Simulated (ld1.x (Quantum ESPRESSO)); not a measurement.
# LDA (PZ) PAW dataset for praseodymium (Pr), fully relativistic all-electron reference.

ld1.x (Quantum ESPRESSO) 7.5 input, shortened:

```
&input
   title='Pr', zed=59., rel=2, dft='PZ', iswitch=3,
   config='[Xe] 4f2 5d1 6s1.5 6p0', rel_dist='average'
 /
 &inputp
   pseudotype=3, lpaw=.true., tm=.true., lloc=-2, rcloc=3.55,
   nlcc=.true., rcore=1.30,
   which_augfun='PSQ', rmatch_augfun_nc=.true.
 /
6
6S  1  0   1.50   0.00  2.30  3.15  0.0
6S  1  0   0.00   2.60  2.30  3.15  0.0
6P  2  1   0.00   0.00  3.15  3.60  0.0
6P  2  1   0.00   1.05  3.15  3.60  0.0
5D  3  2   1.00   0.00  1.80  2.40  0.0
5D  3  2   0.00   1.50  1.80  2.40  0.0
 &test
   configts(1)='5d1 6s1.5 6p0'
 /
```

Open shells are filled in proportion to 2j + 1 (rel_dist='average').

All-electron outer shells of the reference configuration (LDA (PZ), scalar-relativistic, ld1.x):

```csv
shell,level (eV),outermost node (bohr),outermost maximum (bohr)
4f,-9.33,–,0.68
6s,-6.35,1.77,3.53
5d,-5.85,0.90,2.11
6p,-3.46,2.09,4.53
```

Does this generation succeed?

No. ld1.x (Quantum ESPRESSO) 7.5 stopped with "run_pseudo: Errors in PS-KS equation": the pseudo-atom solver did not find the valence states with the expected number of nodes, which is the usual sign of a ghost state. Before that it printed "Warning: n=1, l=0 expected 0 nodes, found 1".

Timing: the calculation behind this lasted 0.96 s of wall time on one thread (processor not recorded).
